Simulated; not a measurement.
Tuning the range parameter of LC-ωPBE so that −HOMO meets the ionisation energy; basis def2-SVPD. System: [closo-1-(SMe)B5H4]2- (CH7B5S²⁻). Charge -2, multiplicity 1. Geometry: PBE-D4/def2-SVPD. The ionised state is a doublet.

Geometry of the singlet:

```
atom   x (Å)   y (Å)   z (Å)
  B1   1.486  -0.707   1.041
  B2   0.817   0.983   0.832
  B3  -0.045  -0.432   0.449
  B4   2.371   0.596   0.363
  B5   1.197  -0.084  -0.639
  H6   1.918  -1.596   1.782
  H7   0.344   2.017   1.314
  S8  -1.756  -1.165   0.516
  C9  -2.633  -0.242  -0.824
 H10  -2.622   0.848  -0.610
 H11  -3.687  -0.597  -0.900
 H12  -2.116  -0.403  -1.794
 H13   3.518   1.028   0.332
 H14   1.208  -0.248  -1.863
```

A multiply charged anion in the gas phase is held together partly by the finite basis. Removing one electron lowers the energy by 2.27 eV at PBE0-D4/def2-TZVPD, so it isn't bound. At LC-ωPBE (ω = 0.10 bohr⁻¹)/def2-SVPD, LC-ωPBE (ω = 0.15 bohr⁻¹)/def2-SVPD, LC-ωPBE (ω = 0.20 bohr⁻¹)/def2-SVPD, LC-ωPBE (ω = 0.30 bohr⁻¹)/def2-SVPD the highest occupied level of the charge -2 singlet lies above zero (up to 3.25 eV). By energy differences it is unbound by 2.32 eV (vertical, against the charge -1 doublet, at LC-ωPBE (ω = 0.10 bohr⁻¹)/def2-SVPD) and held by the finite basis.

| ω (1/bohr) | HOMO (eV) | LUMO (eV) | vertical IE (eV) | HOMO + IE (eV) |
| --- | --- | --- | --- | --- |
| 0.1 | 3.25 | 6.98 | -2.32 | 0.93 |
| 0.15 | 2.76 | 7.23 | -2.31 | 0.45 |
| 0.2 | 2.37 | 7.36 | -2.29 | 0.08 |
| 0.3 | 1.83 | 7.47 | -2.26 | -0.43 |

Task: Where does the tuning condition hold?

Result: Near ω = 0.22 bohr⁻¹, by linear interpolation.

Timing: 8 timed runs behind this (inputs of 14 atoms) took 4.4 to 20 s of wall time each (median 8.8 s), on 4 threads of Intel Xeon at 2.7 GHz. Launch command: `dft run in.yaml --threads 4 --pin off --events-out ev --progress --plain --max-ram 4787MiB`. The hosts were shared with other jobs. The program was a development build.
